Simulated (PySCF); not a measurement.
Ligands exchanged one at a time, In Br-N(CH3)2. Gas-phase values, no solvent. One relaxed conformer stands for each flexible species; it need not be the lowest. Strings in code marks are SMILES.

All values below come from B3LYP-D3(BJ)/def2-TZVP // B3LYP-D3(BJ)/def2-SVP in PySCF. B3LYP has the VWN-RPA correlation part, as in Gaussian. Delta-SCF ions had no search for a lower state. Excitations are Tamm–Dancoff values on a coarser integration grid. The basis has no diffuse functions, so Rydberg states are missing or too high.

```
species                                                                                                      vertical ionisation energy (Delta-SCF) (eV)  HOMO–LUMO gap (eV)  S1–T1 gap (TDA) (eV)  S1 excitation (TDA) (eV)  S1 oscillator strength
-----------------------------------------------------------------------------------------------------------  -------------------------------------------  ------------------  --------------------  ------------------------  ----------------------
0 of 3 Br replaced by N(CH3)2 (`[Br][In]([Br])[Br]`)                                                                                               10.40                4.88                  0.31                      3.92                   0.000
1 of 3 Br replaced by N(CH3)2                                                                                                                       8.25                3.73                  0.37                      2.78                   0.005
2 of 3 Br replaced by N(CH3)2 (`C[N](C)[In]([Br])[N](C)C` (C–N–In–Br torsion 174°, Br–In–N–C torsion -11°))                                         7.47                   …                     …                         …                   0.020
3 of 3 Br replaced by N(CH3)2                                                                                                                       7.06                4.28                  0.48                         …                       …
```

Task: Fill in the missing entries.

Result: 
- 2 of 3 Br replaced by N(CH3)2 (`C[N](C)[In]([Br])[N](C)C` (C–N–In–Br torsion 174°, Br–In–N–C torsion -11°)), HOMO–LUMO gap (eV): 4.01
- 2 of 3 Br replaced by N(CH3)2 (`C[N](C)[In]([Br])[N](C)C` (C–N–In–Br torsion 174°, Br–In–N–C torsion -11°)), S1–T1 gap (TDA) (eV): 0.46
- 2 of 3 Br replaced by N(CH3)2 (`C[N](C)[In]([Br])[N](C)C` (C–N–In–Br torsion 174°, Br–In–N–C torsion -11°)), S1 excitation (TDA) (eV): 3.05
- 3 of 3 Br replaced by N(CH3)2, S1 excitation (TDA) (eV): 3.38
- 3 of 3 Br replaced by N(CH3)2, S1 oscillator strength: 0.034
